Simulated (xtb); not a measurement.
Relaxation of ClH3Si3 (drawn as Cl[Si]1=[SiH][SiH2]1). Method: GFN2-xTB (xtb 6.7.1).

```bash
xtb start.xyz --gfn 2 --chrg 0 --uhf 0 --ohess vtight --cycles 600 --iterations 500
```

```xyz
7

Cl     1.100408     2.010658    -2.415586
Si     0.598676    -0.791668     0.547470
Si    -1.315741     0.189757     0.327186
Si     0.323688     0.787584    -0.904190
H      1.354197    -0.391101     1.743750
H      0.660488    -2.142484    -0.030114
H     -2.721726     0.337400     0.731349
```

Output:

```
   -------------------------------------------------
          |                Calculation Setup                |
           -------------------------------------------------

          program call               : xtb start.xyz --gfn 2 --chrg 0 --uhf 0 --ohess vtight --cycles 600 --iterations 500
          coordinate file            : start.xyz


           -------------------------------------------------
          |                 G F N 2 - x T B                 |
           -------------------------------------------------

        Reference                      10.1021/acs.jctc.8b01176
      * Hamiltonian:
        H0-scaling (s, p, d)           1.850000    2.230000    2.230000
        zeta-weighting                 0.500000
      * Dispersion:
        s8                             2.700000
        a1                             0.520000
        a2                             5.000000
        s9                             5.000000
      * Repulsion:
        kExp                           1.500000    1.000000
        rExp                           1.000000
      * Coulomb:
        alpha                          2.000000
        third order                    shell-resolved
        anisotropic                    true
        a3                             3.000000
        a5                             4.000000
        cn-shift                       1.200000
        cn-exp                         4.000000
        max-rad                        5.000000


          ...................................................
          :                      SETUP                      :
          :.................................................:
          :  # basis functions                  43          :
          :  # atomic orbitals                  39          :
          :  # shells                           15          :
          :  # electrons                        22          :
          :  max. iterations                   500          :
          :  Hamiltonian                  GFN2-xTB          :
          :  restarted?                      false          :
          :  GBSA solvation                  false          :
          :  PC potential                    false          :
          :  electronic temp.          300.0000000     K    :
          :  accuracy                    1.0000000          :
          :  -> integral cutoff          0.2500000E+02      :
          :  -> integral neglect         0.1000000E-07      :
          :  -> SCF convergence          0.1000000E-05 Eh   :
          :  -> wf. convergence          0.1000000E-03 e    :
          :  Broyden damping             0.4000000          :
          :  net charge                          0          :
          :  unpaired electrons                  0          :
          ...................................................

 iter      E             dE          RMSdq      gap      omega  full diag
   1    -11.1538897 -0.111539E+02  0.962E+00    1.40       0.0  T
   2    -11.1585951 -0.470533E-02  0.673E+00    0.82       1.0  T
   3    -11.0955942  0.630009E-01  0.680E+00    1.50       1.0  T
   4    -11.1089434 -0.133491E-01  0.524E+00    1.30       1.0  T
   5    -11.2135674 -0.104624E+00  0.236E+00    1.00       1.0  T
   6    -11.2292915 -0.157242E-01  0.982E-01    1.09       1.0  T
   7    -11.2304953 -0.120376E-02  0.393E-01    1.11       1.0  T
   8    -11.2306959 -0.200553E-03  0.333E-01    1.10       1.0  T
   9    -11.2308463 -0.150485E-03  0.137E-01    1.10       1.0  T
  10    -11.2308667 -0.203870E-04  0.122E-01    1.12       1.0  T
  11    -11.2308944 -0.276702E-04  0.794E-02    1.12       1.0  T
  12    -11.2309126 -0.181915E-04  0.332E-02    1.12       1.1  T
  13    -11.2309161 -0.351036E-05  0.208E-02    1.12       1.8  T
  14    -11.2309170 -0.901279E-06  0.146E-02    1.12       2.6  T
  15    -11.2309176 -0.605747E-06  0.475E-03    1.12       8.0  T
  16    -11.2309177 -0.851084E-07  0.174E-03    1.12      21.7  T
  17    -11.2309177 -0.286101E-08  0.112E-03    1.12      33.8  T
  18    -11.2309177 -0.207698E-08  0.935E-04    1.12      40.4  T
  19    -11.2309177 -0.254557E-08  0.273E-04    1.12     138.4  T

   *** convergence criteria satisfied after 19 iterations ***

         #    Occupation            Energy/Eh            Energy/eV
      -------------------------------------------------------------
         1        2.0000           -1.0334834             -28.1225
       ...           ...                  ...                  ...
         5        2.0000           -0.4310629             -11.7298
         6        2.0000           -0.4196847             -11.4202
         7        2.0000           -0.4153930             -11.3034
         8        2.0000           -0.4150526             -11.2942
         9        2.0000           -0.3438745              -9.3573
        10        2.0000           -0.3142891              -8.5522
        11        2.0000           -0.2734631              -7.4413 (HOMO)
[...]
     5   1 H        0.919    -0.138     7.085     4.163
     6   1 H        0.918    -0.089     5.184     3.561
     7   1 H        0.906    -0.082     4.965     3.486

 Mol. C6AA /au·bohr⁶  :       3401.332146
 Mol. C8AA /au·bohr⁸  :     191557.245732
 Mol. α(0) /au        :        116.733350


Wiberg/Mayer (AO) data.
largest (>0.10) Wiberg bond orders for each atom

 ---------------------------------------------------------------------------
     #   Z sym  total        # sym  WBO       # sym  WBO       # sym  WBO
 ---------------------------------------------------------------------------
     1  17 Cl   0.948 --     4 Si   0.914
     2  14 Si   3.683 --     3 Si   1.450     6 H    0.903     5 H    0.897
                             4 Si   0.392
     3  14 Si   3.946 --     4 Si   1.511     2 Si   1.450     7 H    0.862
     4  14 Si   2.912 --     3 Si   1.511     1 Cl   0.914     2 Si   0.392
     5   1 H    0.981 --     2 Si   0.897
     6   1 H    0.991 --     2 Si   0.903
     7   1 H    0.993 --     3 Si   0.862
 ---------------------------------------------------------------------------

Topologies differ in total number of bonds
Writing topology from bond orders to xtbtopo.mol

molecular dipole:
                 x           y           z       tot (Debye)
 q only:        0.497      -1.334       0.882
   full:       -0.024      -0.768       0.477       2.299
molecular quadrupole (traceless):
                xx          xy          yy          xz          yz          zz
 q only:        9.761       2.655     -11.146      -1.874      14.292       1.385
  q+dip:        3.977       1.245      -4.144      -0.774       5.104       0.168
   full:        1.410      -0.766      -4.053      -0.051       7.314       2.643

           -------------------------------------------------
          |                Geometry Summary                 |
           -------------------------------------------------

      molecular mass/u    :      122.7332560
   center of mass at/Å    :        0.2520664       1.0757190      -0.6737231
  moments of inertia/u·Å² :        0.4363832E+02   0.5433050E+03   0.5869302E+03
rotational constants/cm⁻¹ :        0.3863034E+00   0.3102794E-01   0.2872170E-01

 * 5 selected distances

     #   Z          #   Z                                           value/Å
     2  14 Si       3  14 Si                                      2.2221703
     3  14 Si       4  14 Si                                      2.2291109 (max)
     2  14 Si       5   1 H                                       1.4618344 (min)
     2  14 Si       6   1 H                                       1.4650583
     3  14 Si       7   1 H                                       1.4999347

 * 2 distinct bonds (by element types)

   Z      Z             #   av. dist./Å        max./Å        min./Å
   1 H   14 Si          3     1.4756091     1.4999347     1.4618344
  14 Si  14 Si          2     2.2256406     2.2291109     2.2221703

           -------------------------------------------------
          |               Frequency Printout                |
           -------------------------------------------------
 projected vibrational frequencies (cm⁻¹)
Molecule has no symmetry elements
It seems to be the C1 point group
eigval :       -0.00    -0.00    -0.00     0.00     0.00     0.00
eigval :       35.23    52.10   133.99   189.36   285.46   340.58
eigval :      361.45   495.58   555.40   628.85   664.79   866.83
eigval :     1912.81  2212.92  2251.83
 reduced masses (amu)
   1: 25.71   2: 28.08   3: 30.52   4: 30.03   5: 28.72   6: 28.71   7: 27.11   8: 27.79
   9: 30.29  10:  4.17  11:  3.83  12:  4.22  13: 30.71  14:  3.33  15: 26.25  16: 25.61
  17:  3.87  18:  3.57  19:  1.88  20:  2.06  21:  1.74
 IR intensities (km·mol⁻¹)
   1:  0.17   2:  0.05   3:  0.37   4:  0.31   5:  0.03   6:  0.01   7:  0.82   8:  0.23
   9:  0.72  10:  2.52  11: 24.89  12:  1.65  13:167.11  14: 31.07  15: 42.54  16:  5.12
  17:131.03  18:309.17  19:329.76  20:412.08  21:254.46
 Raman intensities (Ä⁴*amu⁻¹)
   1:  0.00   2:  0.00   3:  0.00   4:  0.00   5:  0.00   6:  0.00   7:  0.00   8:  0.00
   9:  0.00  10:  0.00  11:  0.00  12:  0.00  13:  0.00  14:  0.00  15:  0.00  16:  0.00
  17:  0.00  18:  0.00  19:  0.00  20:  0.00  21:  0.00
 output can be read by thermo (or use thermo option).
 writing <g98.out> molden fake output.
 recommended (thermochemical) frequency scaling factor: 1.0
           -------------------------------------------------
          |             Thermodynamic Functions             |
           -------------------------------------------------

c1  symmetry found (for desy threshold:  0.10E+00) used in thermo

          ...................................................
          :                      SETUP                      :
          :.................................................:
          :  # frequencies                          15      :
          :  # imaginary freq.                       0      :
          :  linear?                             false      :
          :  only rotor calc.                    false      :
          :  symmetry                               c1      :
          :  rotational number                       1      :
          :  scaling factor                  1.0000000      :
          :  rotor cutoff                   50.0000000 cm⁻¹ :
          :  imag. cutoff                  -20.0000000 cm⁻¹ :
          :.................................................:

    mode    ω/cm⁻¹     T·S(HO)/kcal·mol⁻¹    T·S(FR)/kcal·mol⁻¹   T·S(vib)
   ------------------------------------------------------------------------
       1     35.23    -1.64308 ( 19.77%)    -1.15994 ( 80.23%)    -1.25544
       2     52.10    -1.41206 ( 54.10%)    -1.04412 ( 45.90%)    -1.24319
       3    133.99    -0.86105 ( 98.10%)    -0.76444 (  1.90%)    -0.85922
       4    189.36    -0.66610 ( 99.52%)    -0.66201 (  0.48%)    -0.66608
       5    285.46    -0.44744 ( 99.91%)    -0.54043 (  0.09%)    -0.44753
   ------------------------------------------------------------------------

   temp. (K)  partition function   enthalpy   heat capacity  entropy
                                   cal/mol     cal/K/mol   cal/K/mol   J/K/mol
 298.15  VIB   266.                 3045.789     16.143     19.442
         ROT  0.285E+06              888.752      2.981     27.941
         INT  0.759E+08             3934.541     19.124     47.383
         TR   0.132E+28             1481.254      4.968     40.310
         TOT                        5415.7950    24.0921    87.6930   366.9076

       T/K    H(0)-H(T)+PV         H(T)/Eh          T*S/Eh         G(T)/Eh
   ------------------------------------------------------------------------
    298.15    0.863062E-02    0.336612E-01    0.416658E-01   -0.800455E-02
   ------------------------------------------------------------------------

         :::::::::::::::::::::::::::::::::::::::::::::::::::::
         ::                  THERMODYNAMIC                  ::
         :::::::::::::::::::::::::::::::::::::::::::::::::::::
         :: total free energy         -11.210026175249 Eh   ::
         ::.................................................::
         :: total energy              -11.202021620943 Eh   ::
         :: zero point energy           0.025030614604 Eh   ::
         :: G(RRHO) w/o ZPVE           -0.033035168911 Eh   ::
         :: G(RRHO) contrib.           -0.008004554307 Eh   ::
         :::::::::::::::::::::::::::::::::::::::::::::::::::::

optimized geometry written to: xtbopt.xyz


           -------------------------------------------------
          | TOTAL ENERGY              -11.202021620943 Eh   |
          | TOTAL ENTHALPY            -11.168360387694 Eh   |
          | TOTAL FREE ENERGY         -11.210026175249 Eh   |
          | GRADIENT NORM               0.000666923187 Eh/α |
          | HOMO-LUMO GAP               0.804941300223 eV   |
           -------------------------------------------------
```

The ring did not survive the relaxation: the Si2–Si4 bond broke, so the final energy, frequencies and thermochemistry belong to the open chain H2Si–SiH–SiCl, run as a singlet. xtb reports convergence and no imaginary frequency, though the final gradient norm, 0.00067 Eh/bohr, is larger than vtight asks for.
